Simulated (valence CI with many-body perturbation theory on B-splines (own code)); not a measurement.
## Ts3+: one-electron terms

Level of theory: relativistic CI+MBPT: four valence electrons over a frozen Dirac-Fock core [Rn] 5f14 6d10, a basis of 11 s, 11 p, 9 d, 7 f, 5 g, 2 h, 1 i functions for each j, with the one-electron correlation potential Σ1 (screened to all orders), the two-electron term Σ2, the three-electron term Σ3, Breit, model QED; selected single and double excitations, second order for the rest, scaled by the run's own slope (own B-spline code, finite nucleus).

No measured levels were compared; by estimate levels hold to about 250 cm⁻¹ or 0.2 % of their energy and the worst to 1 %, as in measured heavy ions of charge 2 to 7. Core correlation moves these levels by up to 7700 cm⁻¹, and in measured spectra 5 to 20 % of such shifts remained as error; rates that hang on mixing are uncertain with them. The list stops below the first excitations out of the core. Only levels of the ground parity were solved; by the run's estimate the other parity begins above the list, which can be wrong where configurations are misplaced. The start configuration was taken from a lighter ion of the sequence.

These are the spectroscopic orbitals of the CI (the correlating ones are not listed), shaped by the core and the other valence electrons. h is the expectation value of the core's Dirac-Fock operator, without the valence repulsion; Σ1 is computed up to l = 3 at one energy for each symmetry, that of its lowest orbital but kept below the first core excitation, so for empty shells it is not the orbital's own correlation shift; Breit and QED include the response of the core.

```csv
Orbital,h (hartree),Σ1 (cm⁻¹),Breit (cm⁻¹),QED (cm⁻¹),⟨r⟩ (bohr)
7s1/2,-3.2409,-17455,845,936,1.857
8s1/2,-1.5866,-3312,204,204,3.949
9s1/2,-0.95323,-1181,78.6,79.4,6.833
10s1/2,-0.64032,-584,40.6,40.8,10.42
7p1/2,-2.7052,-14725,1211,172,2.095
8p1/2,-1.3766,-2596,271,35.3,4.513
9p1/2,-0.85355,-1041,114,15.4,7.600
10p1/2,-0.58424,-540,62.0,8.3,11.40
7p3/2,-2.1908,-9006,204,108,2.657
8p3/2,-1.1975,-2085,62.7,31.9,5.248
9p3/2,-0.76577,-893,40.8,14.9,8.531
10p3/2,-0.535,-482,23.0,8.4,12.48
7d3/2,-1.5759,-3325,61.6,-13.0,3.651
8d3/2,-0.93226,-1140,27.0,-5.5,6.710
9d3/2,-0.62521,-567,14.8,-2.9,10.45
7d5/2,-1.5265,-2842,16.9,-4.8,3.793
8d5/2,-0.90967,-1006,7.9,-2.0,6.890
9d5/2,-0.61289,-509,5.1,-1.1,10.67
6f5/2,-1.5713,-5313,-73.8,-18.0,3.218
7f5/2,-0.94221,-1849,-32.8,-9.6,6.459
6f7/2,-1.5657,-4751,-94.4,-14.4,3.239
7f7/2,-0.93701,-1618,-43.5,-7.5,6.498
5g7/2,-0.81192,,-0.8,0.0,6.753
5g9/2,-0.81258,,-0.8,0.0,6.746
```

Among the shells of the start configuration 7s2 7p2, Σ1 is largest in size for 7s1/2, where it is 2.5 % of h.

Lowest root of each symmetry, sizes in configuration state functions:

```json
{"J": "0", "Parity": "even", "Roots": "1", "Reference": "16", "Variational": "3072", "Second order": "141967", "Change by selected CI (cm⁻¹)": "-6082", "Change by second order (cm⁻¹)": "-22"}
{"J": "1", "Parity": "even", "Roots": "1", "Reference": "34", "Variational": "8610", "Second order": "408456", "Change by selected CI (cm⁻¹)": "-5440", "Change by second order (cm⁻¹)": "-33"}
{"J": "2", "Parity": "even", "Roots": "2", "Reference": "38", "Variational": "16324", "Second order": "853138", "Change by selected CI (cm⁻¹)": "-6019", "Change by second order (cm⁻¹)": "-43"}
```

Cost: the run behind this needed 1.7 min (wall time) on one thread of Intel Xeon at 2.3 GHz. The host was shared, so the time is rough.
